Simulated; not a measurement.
Reaction (hydrogenolysis of a C–N bond): `B/C=N/CN` + H₂ → `B/C=N/C` + NH₃

Calculated with an electronic-structure code (gas phase, PBE0-D4/def2-TZVP geometries, no zero-point term in ΔE). CCSD(T)/CBS is the MP2 limit (def2-TZVPP, def2-QZVPP) plus CCSD(T) − MP2 in def2-TZVPP, frozen cores. This one scheme is used for every species. Double bonds are as drawn, so ΔE can hold a change between cis and trans. DFT in def2-TZVPP. B3LYP here is the variant with VWN-RPA as its local correlation; programs differ in this. One conformer a species, not always the lowest.

Question: Is it downhill or uphill in electronic energy at CCSD(T)/CBS, and by how much? (Estimate.)

Answer: The calculation gave: Downhill: ΔE = -0.90 eV.

Question: What do these levels give: r2SCAN-D4, ωB97M-V, B2PLYP, PBE, r2SCAN, PBE0, B3LYP, HF/def2-TZVPP, MP2/def2-TZVPP, CCSD/def2-TZVPP, HF/def2-QZVPP, SCS-MP2/def2-QZVPP? (An estimate is asked.)

Answer: Computed: r2SCAN-D4 -0.86, ωB97M-V -0.87, B2PLYP -0.93, PBE -0.87, r2SCAN -0.87, PBE0 -0.90, B3LYP -0.95, HF/def2-TZVPP -1.05, MP2/def2-TZVPP -0.87, CCSD/def2-TZVPP -0.93, HF/def2-QZVPP -1.05, SCS-MP2/def2-QZVPP -0.91 eV.

Largest T1 diagnostic among the species: 0.011.

In def2-TZVPP, CCSD(T) changes the Hartree–Fock value by +0.15 eV (the triples alone add +0.04 eV) and MP2 changes it by +0.17 eV. The D4 term adds +0.08 eV with B3LYP and +0.04 eV with PBE0; it sums over pairs of atoms, weighted by their polarisabilities, and B3LYP, whose exchange is more repulsive, gets the larger term.

Wall times of runs on species here (2 to 12 atoms): B97M-V/def2-TZVPP single point (3 runs), 0.15 to 7.5 s each on 2 threads; CCSD(T)/def2-QZVPP single point (2 runs), 0.15 to 10 s each on 2 threads; PBE0-D4/def2-TZVP vibrational analysis (3 runs), 0.15 to 92 s each on 2 threads; MP2/def2-QZVPP single point (2 runs), 18 to 40 s each on 2 to 4 threads. They ran on various AMD EPYC and Arm Neoverse processors (where recorded). Some hosts were shared with other jobs. The program was a development build.
